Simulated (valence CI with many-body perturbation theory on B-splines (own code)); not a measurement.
# Level structure of Cn105+

Computed by valence CI with perturbative core correlation (CI+MBPT): five valence electrons over a frozen Dirac-Fock core [He], radial functions for each j: 9 s, 9 p, 8 d, 6 f, 3 g, 1 h, with the one-electron correlation potential Σ1 (screened to all orders), the two-electron term Σ2, the three-electron term Σ3, Breit, model QED; selected single and double excitations, second order for the rest, scaled by the run's own slope (own B-spline code, finite nucleus).

No measured spectrum was set against this ion. As an estimate, large intervals hold to a few tenths of a per cent, small ones and those within an open d or f shell to about a per cent. Among the levels kept, up to 2400 cm⁻¹ of a level comes from second order outside the variational space, and about a tenth of that is noise between levels of different J, which matters for small intervals. The start configuration was taken from a lighter ion of the sequence.

Levels 1 to 41 of 41, with energies above the lowest level, (2s^2 2p1/2^2 2p3/2) J=3/2. "Leading %" is the weight of the configuration and term that name the level; weights of strongly mixed levels are sums over their largest components and can fall short, so below about 35 % the name and the second component can differ from the true leading terms, or belong to a minority configuration. In the jj column 3d3/2^4 stands for four electrons in 3d with j = 3/2.

```
No.  Configuration  Term    J  E (× 10³ cm⁻¹)  Leading %                      Leading jj      g
  1        2s2.2p3   2P°  3/2            0.00         50      2s^2 2p1/2^2 2p3/2 (100 %)  1.251
  2        2s2.2p3   4S°  3/2           89790         56      2s^2 2p1/2 2p3/2^2 (100 %)  1.392
  3        2s2.2p3   2D°  5/2           89879        100      2s^2 2p1/2 2p3/2^2 (100 %)  1.103
  4        2s2.2p3   2P°  1/2           90809        100      2s^2 2p1/2 2p3/2^2 (100 %)  0.524
  5         2s.2p4    4P  5/2           94767         67      2s 2p1/2^2 2p3/2^2 (100 %)  1.374
  6         2s.2p4    2S  1/2           96405         66      2s 2p1/2^2 2p3/2^2 (100 %)  1.875
  7         2s.2p4    2P  3/2           96435         55      2s 2p1/2^2 2p3/2^2 (100 %)  1.124
  8     2s2.2p2.3s    4P  1/2          153240         45         2s^2 2p1/2^2 3s (100 %)  1.948
  9     2s2.2p2.3p   2P°  1/2          154760         48      2s^2 2p1/2^2 3p1/2 (100 %)  0.608
 10        2s2.2p3   2P°  3/2          181230         50             2s^2 2p3/2^3 (99 %)  1.245
 11     2s2.2p2.3p   2P°  3/2          181320         37      2s^2 2p1/2^2 3p3/2 (100 %)  1.297
 12     2s2.2p2.3d    2D  3/2          182480         44      2s^2 2p1/2^2 3d3/2 (100 %)  0.761
 13         2s.2p4    4P  3/2          185270         88        2s 2p1/2 2p3/2^3 (100 %)  1.554
 14         2s.2p4    2D  5/2          185550         67        2s 2p1/2 2p3/2^3 (100 %)  1.224
 15         2s.2p4    2D  3/2          186780         58        2s 2p1/2 2p3/2^3 (100 %)  0.927
 16         2s.2p4    2P  1/2          186810         66        2s 2p1/2 2p3/2^3 (100 %)  1.290
 17     2s2.2p2.3d    2D  5/2          187790         38      2s^2 2p1/2^2 3d5/2 (100 %)  1.166
 18            2p5   2P°  3/2          192340         99          2p1/2^2 2p3/2^3 (99 %)  1.248
 19     2s2.2p2.4s    4P  1/2          234310         45         2s^2 2p1/2^2 4s (100 %)  1.973
 20     2s2.2p2.4p   2P°  1/2          234890         48      2s^2 2p1/2^2 4p1/2 (100 %)  0.635
 21     2s2.2p2.3s    4P  3/2          243490         88     2s^2 2p1/2 2p3/2 3s (100 %)  1.610
 22     2s2.2p2.3s    2D  5/2          243560         66     2s^2 2p1/2 2p3/2 3s (100 %)  1.243
 23     2s2.2p2.3s    2P  1/2          243630         67     2s^2 2p1/2 2p3/2 3s (100 %)  1.254
 24     2s2.2p2.3s    2D  3/2          243690         64     2s^2 2p1/2 2p3/2 3s (100 %)  0.882
 25     2s2.2p2.3p   4P°  1/2          244920         50  2s^2 2p1/2 2p3/2 3p1/2 (100 %)  1.698
 26     2s2.2p2.3p   4D°  3/2          244930         52  2s^2 2p1/2 2p3/2 3p1/2 (100 %)  1.069
 27     2s2.2p2.3p   2F°  5/2          244960         51  2s^2 2p1/2 2p3/2 3p1/2 (100 %)  0.977
 28     2s2.2p2.4p   2P°  3/2          245670         22       2s^2 2p1/2^2 4p3/2 (66 %)  1.288
 29     2s2.2p2.3p   2P°  3/2          246070         28   2s^2 2p1/2 2p3/2 3p1/2 (65 %)  1.271
 30     2s2.2p2.4d    2D  3/2          246260         44      2s^2 2p1/2^2 4d3/2 (100 %)  0.778
 31      2s.2p3.3s   4P°  5/2          247930         50     2s 2p1/2^2 2p3/2 3s (100 %)  1.516
 32      2s.2p3.3s   2P°  3/2          248450         35      2s 2p1/2^2 2p3/2 3s (98 %)  1.346
 33     2s2.2p2.4d    2D  5/2          248540         38      2s^2 2p1/2^2 4d5/2 (100 %)  1.181
 34     2s2.2p2.4f   2F°  5/2          248700         43      2s^2 2p1/2^2 4f5/2 (100 %)  0.837
 35      2s.2p3.3s   2P°  1/2          249410         44     2s 2p1/2^2 2p3/2 3s (100 %)  0.802
 36      2s.2p3.3p    2D  5/2          249530         28  2s 2p1/2^2 2p3/2 3p1/2 (100 %)  1.249
 37      2s.2p3.3p    4P  3/2          249600         30  2s 2p1/2^2 2p3/2 3p1/2 (100 %)  1.570
 38      2s.2p3.3s   2P°  3/2          249640         41      2s 2p1/2^2 2p3/2 3s (99 %)  1.328
 39     2s2.2p2.4f   2F°  7/2          249720         39      2s^2 2p1/2^2 4f7/2 (100 %)  1.124
 40      2s.2p3.3p    2P  1/2          250890         37  2s 2p1/2^2 2p3/2 3p1/2 (100 %)  1.246
 41      2s.2p3.3p    2D  3/2          250900         37  2s 2p1/2^2 2p3/2 3p1/2 (100 %)  0.926
```

The ionisation energy to 2s2.2p2 3P_0 of the next ion comes out as 40608 eV. All 41 levels together are meant to be complete up to 257850 × 10³ cm⁻¹.

Time and hardware: the calculation behind this needed 19 s (wall time) on one thread of Arm Neoverse V1. The host was shared with other jobs.
